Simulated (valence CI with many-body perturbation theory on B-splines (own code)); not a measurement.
# Forbidden lines of Ac48+

Level of theory: relativistic CI+MBPT: five valence electrons over a frozen Dirac-Fock core [Kr], a basis of 7 s, 7 p, 8 d, 6 f, 4 g, 1 h functions for each j, with the one-electron correlation potential Σ1 (screened to all orders), the two-electron term Σ2, the three-electron term Σ3, Breit, model QED; selected single and double excitations, second order for the rest, scaled by the run's own slope (own B-spline code, finite nucleus).

The last digits are not significant, and no measured levels were compared; by estimate large intervals hold to a few tenths of a per cent, small ones and those within an open d or f shell to about a per cent. Excitations out of the core, of the other parity, are not computed and may begin above about 174 eV (a cautious bound); beyond it only levels of the ground parity were kept, without lifetimes.

Lines 1 to 50 of 120 in falling wavelength, among levels below 173.79 eV, chosen from the decays that carry over 1 % of a level's rate. Wavelengths and rates use the calculated energies. Electric multipoles are in the length gauge, E1 and E2 with the static RPA response of the core. S is in atomic units (e²a₀⁴ for E2 and M2, e²a₀⁶ for E3), for M1 in squared Bohr magnetons. Weak lines are less certain than strong ones. Lines between different terms over intervals too small for the method are left out, as are lines whose strength nearly cancels. The highest levels of a list are the least certain.

Levels are named by their leading jj configuration (3d3/2^4 stands for four electrons in 3d with j = 3/2), which in mixed levels can hold well under half, so a name can repeat and another be missing. Letters in brackets count levels of one name in rising energy.

```csv
λ vac (nm),Upper,Lower,Type,A (s⁻¹),S (a.u.)
1003,(4d3/2^3 4d5/2^2) J=11/2,(4d3/2^3 4d5/2^2) J=7/2 [a],E2,2.85e-07,3.11e-04
514.8,(4d3/2^3 4d5/2^2) J=9/2,(4d3/2^3 4d5/2^2) J=11/2,M1,5.36e+01,2.71e+00
340.2,(4d3/2^3 4d5/2^2) J=9/2,(4d3/2^3 4d5/2^2) J=7/2 [a],M1,2.16e+02,3.15e+00
267.6,(4d3/2^3 4d5/2^2) J=5/2 [b],(4d3/2^3 4d5/2^2) J=3/2 [a],M1,3.34e+02,1.42e+00
188.2,(4d3/2^3 4d5/2^2) J=1/2,(4d3/2^3 4d5/2^2) J=3/2 [a],M1,2.81e+03,1.39e+00
164.9,(4d3/2^3 4d5/2^2) J=7/2 [b],(4d3/2^3 4d5/2^2) J=7/2 [a],M1,3.97e+02,5.29e-01
112.4,(4d3/2^3 4d5/2^2) J=3/2 [b],(4d3/2^3 4d5/2^2) J=5/2 [b],M1,1.12e+03,2.37e-01
109.8,(4d3/2^3 4d5/2^2) J=5/2 [b],(4d3/2^3 4d5/2^2) J=5/2 [a],M1,4.68e+03,1.38e+00
84.19,(4d3/2^2 4d5/2^3) J=3/2 [c],(4d3/2^2 4d5/2^3) J=5/2 [c],M1,6.39e+03,5.66e-01
79.16,(4d3/2^3 4d5/2^2) J=3/2 [b],(4d3/2^3 4d5/2^2) J=3/2 [a],M1,3.37e+03,2.48e-01
56.59,(4d3/2^2 4d5/2^3) J=5/2 [d],(4d3/2^2 4d5/2^3) J=5/2 [b],M1,1.07e+04,4.32e-01
55.54,(4d3/2^3 4d5/2^2) J=3/2 [b],(4d3/2^3 4d5/2^2) J=5/2 [a],M1,2.51e+03,6.37e-02
46.29,(4d3/2^2 4d5/2^3) J=5/2 [d],(4d3/2^2 4d5/2^3) J=7/2 [a],M1,1.03e+04,2.27e-01
38.62,(4d3/2^2 4d5/2^3) J=1/2 [a],(4d3/2^3 4d5/2^2) J=3/2 [b],M1,1.06e+05,4.52e-01
37.39,(4d3/2^2 4d5/2^3) J=3/2 [a],(4d3/2^3 4d5/2^2) J=3/2 [b],M1,4.79e+04,3.71e-01
36.94,(4d3/2^2 4d5/2^3) J=5/2 [b],(4d3/2^3 4d5/2^2) J=3/2 [b],M1,5.64e+04,6.32e-01
34.44,(4d3/2 4d5/2^4) J=11/2,(4d3/2^2 4d5/2^3) J=9/2 [c],M1,1.92e+04,3.49e-01
32.30,(4d3/2^2 4d5/2^3) J=5/2 [c],(4d3/2^3 4d5/2^2) J=3/2 [b],M1,2.97e+05,2.22e+00
32.22,(4d3/2^2 4d5/2^3) J=3/2 [b],(4d3/2^3 4d5/2^2) J=3/2 [b],M1,6.12e+03,3.03e-02
31.67,(4d3/2^2 4d5/2^3) J=9/2 [a],(4d3/2^3 4d5/2^2) J=7/2 [b],M1,1.12e+05,1.31e+00
31.21,(4d3/2^2 4d5/2^3) J=7/2 [a],(4d3/2^3 4d5/2^2) J=5/2 [b],M1,2.03e+05,1.83e+00
31.17,(4d3/2^2 4d5/2^3) J=5/2 [a],(4d3/2^3 4d5/2^2) J=3/2 [a],M1,5.50e+04,3.70e-01
30.53,(4d3/2^2 4d5/2^3) J=5/2 [a],(4d3/2^3 4d5/2^2) J=7/2 [a],M1,1.45e+05,9.16e-01
30.52,(4d3/2 4d5/2^4) J=3/2 [a],(4d3/2^2 4d5/2^3) J=1/2 [b],M1,5.31e+04,2.24e-01
30.11,(4d3/2^2 4d5/2^3) J=1/2 [a],(4d3/2^3 4d5/2^2) J=1/2,M1,4.30e+05,8.71e-01
30.06,(4d3/2^3 4d5/2^2) J=5/2 [a],(4d3/2^4 4d5/2) J=5/2,M1,1.15e+06,6.93e+00
29.84,(4d3/2^2 4d5/2^3) J=7/2 [a],(4d3/2^3 4d5/2^2) J=9/2,M1,2.91e+05,2.29e+00
29.82,(4d3/2^2 4d5/2^3) J=1/2 [b],(4d3/2^3 4d5/2^2) J=3/2 [b],M1,3.65e+04,7.17e-02
29.35,(4d3/2^2 4d5/2^3) J=3/2 [a],(4d3/2^3 4d5/2^2) J=1/2,M1,1.09e+05,4.11e-01
29.32,(4d3/2^2 4d5/2^3) J=11/2,(4d3/2^3 4d5/2^2) J=9/2,M1,1.26e+05,1.41e+00
29.14,(4d3/2^2 4d5/2^3) J=5/2 [b],(4d3/2^3 4d5/2^2) J=7/2 [b],M1,1.27e+05,7.01e-01
29.12,(4d3/2 4d5/2^4) J=7/2 [a],(4d3/2^2 4d5/2^3) J=5/2 [c],M1,2.12e+05,1.55e+00
28.83,(4d3/2 4d5/2^4) J=5/2 [a],(4d3/2^2 4d5/2^3) J=3/2 [a],M1,2.51e+05,1.34e+00
28.82,(4d3/2^2 4d5/2^3) J=9/2 [a],(4d3/2^3 4d5/2^2) J=9/2,M1,1.11e+04,9.85e-02
28.69,(4d3/2 4d5/2^4) J=9/2,(4d3/2^2 4d5/2^3) J=7/2 [c],M1,1.67e+05,1.46e+00
28.29,(4d3/2 4d5/2^4) J=3/2 [a],(4d3/2^2 4d5/2^3) J=5/2 [c],M1,2.36e+05,7.91e-01
28.06,(4d3/2^2 4d5/2^3) J=3/2 [a],(4d3/2^3 4d5/2^2) J=5/2 [b],M1,3.73e+05,1.22e+00
28.00,(4d3/2 4d5/2^4) J=7/2 [a],(4d3/2^2 4d5/2^3) J=9/2 [b],M1,1.92e+05,1.25e+00
27.80,(4d3/2^2 4d5/2^3) J=5/2 [b],(4d3/2^3 4d5/2^2) J=5/2 [b],M1,4.34e+05,2.07e+00
27.74,(4d3/2^2 4d5/2^3) J=11/2,(4d3/2^3 4d5/2^2) J=11/2,M1,7.45e+05,7.07e+00
27.44,(4d3/2^2 4d5/2^3) J=7/2 [a],(4d3/2^3 4d5/2^2) J=7/2 [a],M1,4.68e+05,2.87e+00
27.33,(4d3/2 4d5/2^4) J=5/2 [b],(4d3/2^2 4d5/2^3) J=7/2 [c],M1,1.19e+05,5.39e-01
27.29,(4d3/2^2 4d5/2^3) J=9/2 [a],(4d3/2^3 4d5/2^2) J=11/2,M1,2.90e+05,2.18e+00
27.19,(4d3/2 4d5/2^4) J=11/2,(4d3/2^2 4d5/2^3) J=9/2 [b],M1,1.70e+05,1.52e+00
27.16,(4d3/2^2 4d5/2^3) J=9/2 [b],(4d3/2^3 4d5/2^2) J=7/2 [b],M1,1.29e+05,9.56e-01
26.70,(4d3/2^2 4d5/2^3) J=5/2 [a],(4d3/2^3 4d5/2^2) J=5/2 [a],M1,2.06e+06,8.70e+00
26.58,(4d3/2^2 4d5/2^3) J=7/2 [b],(4d3/2^3 4d5/2^2) J=7/2 [b],M1,1.48e+05,8.22e-01
26.57,(4d3/2^2 4d5/2^3) J=9/2 [a],(4d3/2^3 4d5/2^2) J=7/2 [a],M1,4.56e+05,3.17e+00
26.34,(4d3/2^3 4d5/2^2) J=7/2 [a],(4d3/2^4 4d5/2) J=5/2,M1,5.31e+05,2.88e+00
26.18,(4d3/2^2 4d5/2^3) J=5/2 [c],(4d3/2^3 4d5/2^2) J=7/2 [b],M1,4.46e+05,1.78e+00
```

Timing: the calculation behind this took 7.6 min of wall time on one thread of Intel Xeon at 2.3 GHz. The host was shared with other jobs, which can slow a run.
